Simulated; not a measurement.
```yaml
crystal:
  periodic: [false, false, false]
  atoms:
    - {symbol: C, position_ang: [0.408593, 0.451251, 3.169976]}
    - {symbol: C, position_ang: [0.385190, 0.433347, -0.425870]}
    - {symbol: C, position_ang: [-0.470049, -0.525455, -1.018690]}
    - {symbol: C, position_ang: [-0.452315, -0.501816, -2.427898]}
    - {symbol: Zn, position_ang: [0.396302, 0.441561, 1.376125]}
    - {symbol: H, position_ang: [0.601869, -0.478394, 3.546597]}
    - {symbol: H, position_ang: [-0.490797, 0.754483, 3.547588]}
    - {symbol: H, position_ang: [1.123181, 1.084202, 3.533736]}
    - {symbol: H, position_ang: [1.346378, 0.289168, -0.753018]}
    - {symbol: H, position_ang: [0.130349, 1.372199, -0.750400]}
    - {symbol: H, position_ang: [-1.432232, -0.384068, -0.696981]}
    - {symbol: H, position_ang: [-0.217683, -1.465629, -0.699847]}
    - {symbol: H, position_ang: [0.487703, -0.681221, -2.785908]}
    - {symbol: H, position_ang: [-1.076698, -1.201728, -2.832415]}
    - {symbol: H, position_ang: [-0.739782, 0.412109, -2.782995]}
basis:
  gaussian: {orbitals: def2-TZVP}
hamiltonian: {xc: {name: BHLYP}, dispersion: d3bj, pseudopotentials: {relativity: none}}
output: {forces: true}
```

```sh
$ dft run in.yaml --threads 4 --pin off --events-out ev --progress --plain --max-ram 4787MiB
```

It prints (some lines left out):

```
Functional definition: BHLYP
1914 factors; their error is unknown
mean field evaluation 1: about -52712.1552 eV, gradient 8.4e1 eV
mean field evaluation 2: about -52712.5980 eV, gradient 8.9e1 eV
mean field evaluation 4: about -52726.4639 eV, gradient 4.7e0 eV
mean field evaluation 8: about -52726.4917 eV, gradient 7.4e-2 eV
mean field evaluation 16: about -52726.6702 eV, gradient 1.4e-4 eV
mean field -52726.67022627 eV, -1937.6693913948 hartree, gradient 2.4e-5 eV, S^2 0.000000; 0 other end points of the search recorded, 0 dependent functions left out
reference -52726.67043909 eV, -1937.6693992157 hartree; 32, 32 occupied and 200, 200 virtual orbitals, 1914 factors
Total energy: -52727.07096831 eV, -1937.6841183930 hartree
Atom 0 at     0.408593     0.451251     3.169976 Å, force    -0.018571    -0.020744     0.295296 eV/Å
Atom 1 at     0.385190     0.433347    -0.425870 Å, force     0.769498     0.862130     0.503764 eV/Å
Atom 2 at    -0.470049    -0.525455    -1.018690 Å, force    -0.731787    -0.823355     0.662065 eV/Å
Atom 3 at    -0.452315    -0.501816    -2.427898 Å, force    -0.131862    -0.144280    -1.384182 eV/Å
Atom 4 at     0.396302     0.441561     1.376125 Å, force     0.096450     0.108610     0.048187 eV/Å
Atom 5 at     0.601869    -0.478394     3.546597 Å, force     0.508706    -2.450803     1.038946 eV/Å
Atom 6 at    -0.490797     0.754483     3.547588 Å, force    -2.371459     0.798349     1.039157 eV/Å
Atom 7 at     1.123181     1.084202     3.533736 Å, force     1.885932     1.670282     0.988461 eV/Å
Atom 8 at     1.346378     0.289168    -0.753018 Å, force     2.516609    -0.292863    -0.865194 eV/Å
Atom 9 at     0.130349     1.372199    -0.750400 Å, force    -0.583105     2.467831    -0.858261 eV/Å
Atom 10 at    -1.432232    -0.384068    -0.696981 Å, force    -2.580435     0.264623     0.880844 eV/Å
Atom 11 at    -0.217683    -1.465629    -0.699847 Å, force     0.563053    -2.534766     0.873643 eV/Å
Atom 12 at     0.487703    -0.681221    -2.785908 Å, force     2.491206    -0.474129    -1.022230 eV/Å
Atom 13 at    -1.076698    -1.201728    -2.832415 Å, force    -1.653461    -1.853254    -1.185871 eV/Å
Atom 14 at    -0.739782     0.412109    -2.782995 Å, force    -0.760771     2.422368    -1.014623 eV/Å
Dipole moment:     0.004315     0.004679     0.008221 e Å
```

Hardware: 4 threads of AMD EPYC 7B13 on a shared host. Wall time 4.6 s, peak host memory 0.79 GiB.
